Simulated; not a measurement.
The same ligand exchange along the group B, Al, Ga, In.

Gas-phase electronic energies from the program, PBE0-D4/def2-TZVP geometries. CBS: MP2 limit from def2 TZ/QZ plus the TZ coupled-cluster correction, frozen cores. This one scheme is used for every species. DFT in def2-TZVPP. def2 core potentials past Kr. For Ga, In outer-core shells are correlated without core-valence functions, which leaves a few kJ/mol of doubt a bond. Scalar relativity is left out up to krypton. One conformer a species, not always the lowest.

| reaction | ωB97X-V (kJ/mol) | CCSD/CBS(def2) (kJ/mol) | PBE-D4 (kJ/mol) |
| --- | --- | --- | --- |
| `FB(F)S` + CH₃OH → `COB(F)F` + H₂S | -72 | -76 | -62 |
| `[F][Al]([F])[SH]` + CH₃OH → `C[O][Al]([F])[F]` + H₂S | -18 | -20 | -8 |
| `[F][Ga]([F])[SH]` + CH₃OH → `C[O][Ga]([F])[F]` + H₂S | 42 | 43 | 50 |
| `[F][In]([F])[SH]` + CH₃OH → `C[O][In]([F])[F]` + H₂S | 78 | 79 | 81 |

Question: Give the CCSD(T)/CBS values in the same order. (Estimate.)

Answer: The calculation gave: -73, -17, 44, 78 kJ/mol.

Largest T1 diagnostic: 0.017, for `C[O][In]([F])[F]`.

Wall-clock times of runs on species here (3 to 8 atoms): PBE-D4/def2-TZVPP single point (10 runs), 0.2 to 7 s each; PBE0-D4/def2-TZVP vibrational analysis (10 runs), 2.9 s to 5.2 min each. They ran on 2 to 4 threads of AMD EPYC 7R13 or Arm Neoverse V2 (where recorded). Some hosts were shared with other jobs. The program was a development build.
